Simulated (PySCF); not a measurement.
A series of related compounds: WCl2O2(tmeda), C$_{6}$H$_{16}$Cl$_{2}$N$_{2}$O$_{2}$W; SMILES [O]=[W]1(=[O])([Cl])([Cl])<-[n]2ccccc2-c2cccc[n]->12, C$_{10}$H$_{8}$Cl$_{2}$N$_{2}$O$_{2}$W; WCl2O2(dme) (C[O]1CC[O](C)->[W]<-1(=[O])(=[O])([Cl])[Cl], C$_{4}$H$_{10}$Cl$_{2}$O$_{4}$W).

PySCF 2.14.0 with density-fitted response routines calculation with σ from GIAO-PBE0/pcSseg-1 (def2-TZVP on W) and coordinates at the PBE0-D3(BJ)/def2-SVP level; isolated molecule, one computed conformer, one averaged value for each set of equivalent atoms, scalar relativity only through the core potential.

Shifts are taken against calculated references (same method and geometry level): 35Cl against HCl.

Q: How does the 35Cl shift change along the series?

A: 
```
     compound                 change  δ (ppm)  HOMO–LUMO gap (eV)
WCl2O2(tmeda)  chelate: dme to tmeda      171                6.21
  WCl2O2(bpy)    chelate: dme to bpy      157                4.93
  WCl2O2(dme)                   base      157                6.47
```

W is described by an effective core potential, so it has no shielding of its own here; spin–orbit effects on the atoms bonded to it, which can be large, are absent, and the values of these neighbours are rough. The averaged H atoms aren't alike in the static structure (σ from 28 to 30 ppm); the average presumes fast exchange among these sites.

Time and hardware: 3 timed runs behind this (PBE0/pcSseg-1 W:def2-TZVP NMR shielding; inputs of 21 to 29 atoms) took 48 s to 4 min of wall time each, on 2 threads of various AMD EPYC and Intel Xeon processors. The hosts were shared with other jobs.
